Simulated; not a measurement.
Stepwise reaction of `C[Si](O)(O)Cl` with hydrogen chloride, as a gas-phase model of exchange steps in deposition or etching. ΔE in kJ/mol; ΔG adds harmonic PBE0-D4 terms to CCSD(T)/CBS, at 1 bar.

Program: an electronic-structure code. Geometries: PBE0-D4/def2-TZVP. ΔE: electronic, gas phase. CBS: MP2 limit from def2 TZ/QZ plus the TZ coupled-cluster correction, frozen cores. This one scheme is used for every species. Functionals use def2-TZVPP. B3LYP here is the variant with VWN-RPA as its local correlation; programs differ in this. Each species was taken in one conformer, which may not be the lowest.

```
step                                          reaction  PBE-D4  B3LYP-D4  ωB97M-V  CCSD(T)/CBS  ΔG(600 K)
   1    `C[Si](O)(O)Cl` + HCl → `C[Si](O)(Cl)Cl` + H₂O     0.8       8.6      7.7          5.7       10.5
   2  `C[Si](O)(Cl)Cl` + HCl → `C[Si](Cl)(Cl)Cl` + H₂O     7.3      15.1     14.0         11.3       21.1
```

**Question.** By hand: ΔE of the 2 steps together at CCSD(T)/CBS.

**Answer.** (5.7) + (11.3) = 17.0 kJ/mol, or 8.5 kJ/mol a step.

In ΔE each step is higher than the one before. All are uphill at CCSD(T)/CBS. ΔG lies between 10.5 and 21.1 kJ/mol a step. PBE-D4 differs from CCSD(T)/CBS by -4.9 to -4.0 kJ/mol a step. Only this route is followed, and other bonds may react first. Isolated molecules leave out the surface, adducts and barriers. Largest T1 diagnostic: 0.010.

Wall-clock times of runs on species here (2 to 10 atoms): PBE-D4/def2-TZVPP single point (5 runs), 0.25 to 2.6 s each; PBE0-D4/def2-TZVP vibrational analysis (5 runs), 0.8 s to 2.1 min each. They ran on 2 to 4 threads of AMD EPYC 9R45 or Arm Neoverse V1 (where recorded). Some hosts were shared with other jobs. The program was a development build.
